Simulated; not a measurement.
Geometry optimisation, DFT PBE, scalar-relativistic, plane waves, PAW.

Input file:

```yaml
crystal:
  lattice:
    - [7.67918, 0.0, 0.0]
    - [0.0, 15.358359, 0.0]
    - [0.0, 0.0, 19.614362]
  atoms:
    - { symbol: H, position: [0.40939201, 0.0, 0.05098305] }
    - { symbol: H, position: [0.09060797, 0.0, 0.05098305] }
    - { symbol: H, position: [0.90939198, 0.0, 0.05098305] }
    - { symbol: H, position: [0.59060795, 0.0, 0.05098305] }
    - { symbol: H, position: [0.40939201, 0.25, 0.05098305] }
    - { symbol: H, position: [0.09060797, 0.25, 0.05098305] }
    - { symbol: H, position: [0.90939198, 0.25, 0.05098305] }
    - { symbol: H, position: [0.59060795, 0.25, 0.05098305] }
    - { symbol: H, position: [0.40939201, 0.50000001, 0.05098305] }
    - { symbol: H, position: [0.09060797, 0.50000001, 0.05098305] }
    - { symbol: H, position: [0.90939198, 0.50000001, 0.05098305] }
    - { symbol: H, position: [0.59060795, 0.50000001, 0.05098305] }
    - { symbol: H, position: [0.40939201, 0.75000001, 0.05098305] }
    - { symbol: H, position: [0.09060797, 0.75000001, 0.05098305] }
    - { symbol: H, position: [0.90939198, 0.75000001, 0.05098305] }
    - { symbol: H, position: [0.59060795, 0.75000001, 0.05098305] }
    - { symbol: Si, position: [0.24999999, 0.0, 0.09510888] }
    - { symbol: Si, position: [0.74999997, 0.0, 0.09510888] }
    - { symbol: Si, position: [0.24999999, 0.25, 0.09510888] }
    - { symbol: Si, position: [0.74999997, 0.25, 0.09510888] }
    - { symbol: Si, position: [0.24999999, 0.50000001, 0.09510888] }
    - { symbol: Si, position: [0.74999997, 0.50000001, 0.09510888] }
    - { symbol: Si, position: [0.24999999, 0.75000001, 0.09510888] }
    - { symbol: Si, position: [0.74999997, 0.75000001, 0.09510888] }
    - { symbol: Si, position: [0.24999999, 0.125, 0.16431837] }
    - { symbol: Si, position: [0.74999997, 0.125, 0.16431837] }
    - { symbol: Si, position: [0.24999999, 0.37500001, 0.16431837] }
    - { symbol: Si, position: [0.74999997, 0.37500001, 0.16431837] }
    - { symbol: Si, position: [0.24999999, 0.62500001, 0.16431837] }
    - { symbol: Si, position: [0.74999997, 0.62500001, 0.16431837] }
    - { symbol: Si, position: [0.24999999, 0.87500002, 0.16431837] }
    - { symbol: Si, position: [0.74999997, 0.87500002, 0.16431837] }
    - { symbol: Si, position: [0.0, 0.125, 0.23352786] }
    - { symbol: Si, position: [0.49999998, 0.125, 0.23352786] }
    - { symbol: Si, position: [0.0, 0.37500001, 0.23352786] }
    - { symbol: Si, position: [0.49999998, 0.37500001, 0.23352786] }
    - { symbol: Si, position: [0.0, 0.62500001, 0.23352786] }
    - { symbol: Si, position: [0.49999998, 0.62500001, 0.23352786] }
    - { symbol: Si, position: [0.0, 0.87500002, 0.23352786] }
    - { symbol: Si, position: [0.49999998, 0.87500002, 0.23352786] }
    - { symbol: Si, position: [0.0, 0.0, 0.30273735] }
    - { symbol: Si, position: [0.49999998, 0.0, 0.30273735] }
    - { symbol: Si, position: [0.0, 0.25, 0.30273735] }
    - { symbol: Si, position: [0.49999998, 0.25, 0.30273735] }
    - { symbol: Si, position: [0.0, 0.50000001, 0.30273735] }
    - { symbol: Si, position: [0.49999998, 0.50000001, 0.30273735] }
    - { symbol: Si, position: [0.0, 0.75000001, 0.30273735] }
    - { symbol: Si, position: [0.49999998, 0.75000001, 0.30273735] }
    - { symbol: Si, position: [0.24999999, 0.04845345, 0.36990752] }
    - { symbol: Si, position: [0.74999997, 0.04845345, 0.36990752] }
    - { symbol: Si, position: [0.24999999, 0.20154656, 0.35155362] }
    - { symbol: Si, position: [0.74999997, 0.20154656, 0.35155362] }
    - { symbol: Si, position: [0.24999999, 0.54845346, 0.36990752] }
    - { symbol: Si, position: [0.74999997, 0.54845346, 0.36990752] }
    - { symbol: Si, position: [0.24999999, 0.70154657, 0.35155362] }
    - { symbol: Si, position: [0.74999997, 0.70154657, 0.35155362] }
    - { symbol: H, position: [0.24999999, 0.23449013, 0.42083254] }
    - { symbol: H, position: [0.74999997, 0.23449013, 0.42083254] }
    - { symbol: H, position: [0.24999999, 0.51550989, 0.43918644] }
    - { symbol: H, position: [0.74999997, 0.51550989, 0.43918644] }
    - { symbol: H, position: [0.24999999, 0.73449014, 0.42083254] }
    - { symbol: H, position: [0.74999997, 0.73449014, 0.42083254] }
    - { symbol: Si, position: [0.50297236, 0.73573952, 0.50444474] }
    - { symbol: F, position: [0.56786942, 0.64561958, 0.47796007] }
    - { symbol: F, position: [0.62652403, 0.80883018, 0.47796007] }
    - { symbol: F, position: [0.31459245, 0.75267323, 0.47796007] }
    - { symbol: F, position: [0.50297236, 0.73573952, 0.5839783] }
basis:
  ecutwfc: 420.0
kpoints:
  mp_grid: { grid: [2, 1, 1] }
hamiltonian:
  xc: pbe
  pseudopotentials: { kind: paw, paw: { folder: soft_1 } }
scf:
  occupations: { method: gaussian, width: 0.05 }
  lower_state_search: "off"
relax:
  f_tol: 0.03
  max_steps: 60
  adjacent_minimum: "off"
  constraints:
    - { sites: [0, 1, 2, 3, 4, 5, 6, 7, 8, 9, 10, 11, 12, 13, 14, 15, 16, 17, 18, 19, 20, 21, 22, 23] }
```

Run as:

```bash
$ dft run input.yaml --threads 4 --pin off --max-ram 10240MiB --backend cpu --events-out ev --progress --plain --runs-dir out
```

**Question.** Where does it end, and by what steps?

**Answer.** The forces met the threshold. The force dipped under the threshold on the way, but the program's further checks kept it going. Limits of this set-up: coarse k mesh, slab without dipole correction, no dispersion correction for a molecule that may bind weakly, a typed lattice constant that wasn't relaxed here. After 17 steps the energy has fallen by 4.990 eV; F66 moved furthest, 2.49 Å.

```json
{"step": "0", "energy less start (eV)": "0.0000", "largest force component (eV/Å)": "4.881", "accepted": "yes"}
{"step": "1", "energy less start (eV)": "-2.5331", "largest force component (eV/Å)": "2.927", "accepted": "yes"}
{"step": "2", "energy less start (eV)": "-3.4714", "largest force component (eV/Å)": "1.643", "accepted": "yes"}
{"step": "3", "energy less start (eV)": "-3.9058", "largest force component (eV/Å)": "0.886", "accepted": "yes"}
{"step": "4", "energy less start (eV)": "-4.1558", "largest force component (eV/Å)": "0.530", "accepted": "yes"}
{"step": "5", "energy less start (eV)": "-4.3411", "largest force component (eV/Å)": "0.442", "accepted": "yes"}
{"step": "6", "energy less start (eV)": "-4.4865", "largest force component (eV/Å)": "0.365", "accepted": "yes"}
{"step": "7", "energy less start (eV)": "-4.6001", "largest force component (eV/Å)": "0.235", "accepted": "yes"}
{"step": "8", "energy less start (eV)": "-4.7142", "largest force component (eV/Å)": "0.351", "accepted": "yes"}
{"step": "9", "energy less start (eV)": "-4.8697", "largest force component (eV/Å)": "0.476", "accepted": "yes"}
{"step": "10", "energy less start (eV)": "-4.9382", "largest force component (eV/Å)": "0.220", "accepted": "yes"}
{"step": "11", "energy less start (eV)": "-4.9585", "largest force component (eV/Å)": "0.137", "accepted": "yes"}
{"step": "12", "energy less start (eV)": "-4.9717", "largest force component (eV/Å)": "0.090", "accepted": "yes"}
{"step": "13", "energy less start (eV)": "-4.9797", "largest force component (eV/Å)": "0.065", "accepted": "yes"}
{"step": "14", "energy less start (eV)": "-4.9852", "largest force component (eV/Å)": "0.041", "accepted": "yes"}
{"step": "15", "energy less start (eV)": "-4.9885", "largest force component (eV/Å)": "0.039", "accepted": "yes"}
{"step": "16", "energy less start (eV)": "-4.9896", "largest force component (eV/Å)": "0.016", "accepted": "yes"}
{"step": "17", "energy less start (eV)": "-4.9899", "largest force component (eV/Å)": "0.010", "accepted": "yes"}
```

```xyz
67
Lattice="7.6792 0.0000 0.0000 0.0000 15.3584 0.0000 0.0000 0.0000 19.6144" Properties=species:S:1:pos:R:3
H 3.144 0.000 1.000
H 0.696 0.000 1.000
H 6.983 0.000 1.000
H 4.535 0.000 1.000
H 3.144 3.840 1.000
H 0.696 3.840 1.000
H 6.983 3.840 1.000
H 4.535 3.840 1.000
H 3.144 7.679 1.000
H 0.696 7.679 1.000
H 6.983 7.679 1.000
H 4.535 7.679 1.000
H 3.144 11.519 1.000
H 0.696 11.519 1.000
H 6.983 11.519 1.000
H 4.535 11.519 1.000
Si 1.920 0.000 1.865
Si 5.759 0.000 1.865
Si 1.920 3.840 1.865
Si 5.759 3.840 1.865
Si 1.920 7.679 1.865
Si 5.759 7.679 1.865
Si 1.920 11.519 1.865
Si 5.759 11.519 1.865
Si 1.912 1.912 3.173
Si 5.754 1.924 3.160
Si 1.921 5.764 3.274
Si 5.760 5.759 3.279
Si 1.920 9.600 3.162
Si 5.760 9.599 3.163
Si 1.922 13.431 3.268
Si 5.762 13.444 3.284
Si -0.022 1.933 4.503
Si 3.847 1.934 4.495
Si 0.006 5.768 4.689
Si 3.835 5.768 4.689
Si 0.001 9.602 4.479
Si 3.839 9.602 4.480
Si 0.012 13.440 4.688
Si 3.833 13.439 4.686
Si 0.175 0.068 6.001
Si 3.698 0.072 5.989
Si 0.046 3.765 5.970
Si 3.795 3.762 5.967
Si 0.003 7.782 5.960
Si 3.839 7.781 5.961
Si 0.005 11.426 5.958
Si 3.839 11.426 5.959
Si 1.938 0.608 7.551
Si 5.776 0.822 6.650
Si 1.922 3.051 7.216
Si 5.761 3.169 7.112
Si 1.921 8.393 7.184
Si 5.761 8.398 7.178
Si 1.921 10.807 7.179
Si 5.763 10.813 7.176
H 1.921 3.732 8.559
H 5.757 3.442 8.589
H 1.920 7.859 8.588
H 5.761 7.867 8.584
H 1.914 11.348 8.581
H 5.765 11.348 8.580
Si 3.437 11.485 11.677
F 3.760 10.125 10.943
F 4.038 12.689 10.857
F 1.874 11.656 11.805
F 4.079 11.462 13.119
```

Whether the end is a true minimum wasn't checked by a vibrational analysis.

The run took 5.3 min on 4 threads of Arm Neoverse V1 (shared host), peak memory 4.1 GiB.
